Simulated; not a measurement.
Reaction R1 → P1, each structure at its B3LYP-D3(BJ)/def2-TZVP stationary point, reached from a drawn start; harmonic modes at that level show minima.
R1, BClH6OSi (SMILES BO[SiH3].Cl) (charge 0, multiplicity 1):
| atom | x (Å) | y (Å) | z (Å) |
|---|---|---|---|
| Si | -1.3521 | 0.2814 | 0.3128 |
| O | 0.2790 | 0.0234 | 0.0184 |
| B | 1.3973 | 0.5690 | 0.5563 |
| H | -1.9291 | -1.0057 | 0.7425 |
| H | -1.9605 | 0.7304 | -0.9532 |
| H | -1.4959 | 1.3077 | 1.3663 |
| H | 1.2976 | 1.4008 | 1.4101 |
| H | 2.4509 | 0.1898 | 0.1482 |
| Cl | 0.6900 | -2.2004 | -2.2636 |
| H | 0.6227 | -1.2963 | -1.3379 |
P1, BClH6OSi (SMILES BCl.O[SiH3]) (charge 0, multiplicity 1, Z-matrix in Å and degrees):
```
Si
O 1 1.6267
H 2 0.9659 1 116.08
H 1 1.4720 2 107.67 3 170.74
H 1 1.4724 4 113.95 2 -129.96
H 1 1.5385 4 103.64 5 -111.42
B 6 1.4855 1 131.73 4 -156.55
H 7 1.1878 6 96.82 1 96.92
H 7 1.1880 8 122.03 6 -97.87
Cl 7 1.8254 8 115.15 6 114.37
```

P less R. No zero-point or thermal terms. One arrangement of each flexible species, with no search for the lowest. No counterpoise correction.

Cores are frozen in the correlated methods. CBS: X⁻³ extrapolation of the correlation energy, Hartree–Fock from the larger set.

The values were computed with an electronic-structure code (Gaussian orbitals). No computed number here is a measurement.

Question: What is the computed reaction energy (revPBE/def2-TZVPPD)?

Answer: 7.8 kcal/mol

Question: Estimate the reaction energy that MP2/CBS(aug-cc-pV(T+d)Z, aug-cc-pV(Q+d)Z) + ΔCCSD(T)/aug-cc-pV(T+d)Z returns for this input.

Answer: 10.2 kcal/mol

Question: What is the computed reaction energy (SCS-MP2/aug-cc-pV(D+d)Z)?

Answer: 11.1 kcal/mol

The program is a quantum-chemistry and plane-wave code.
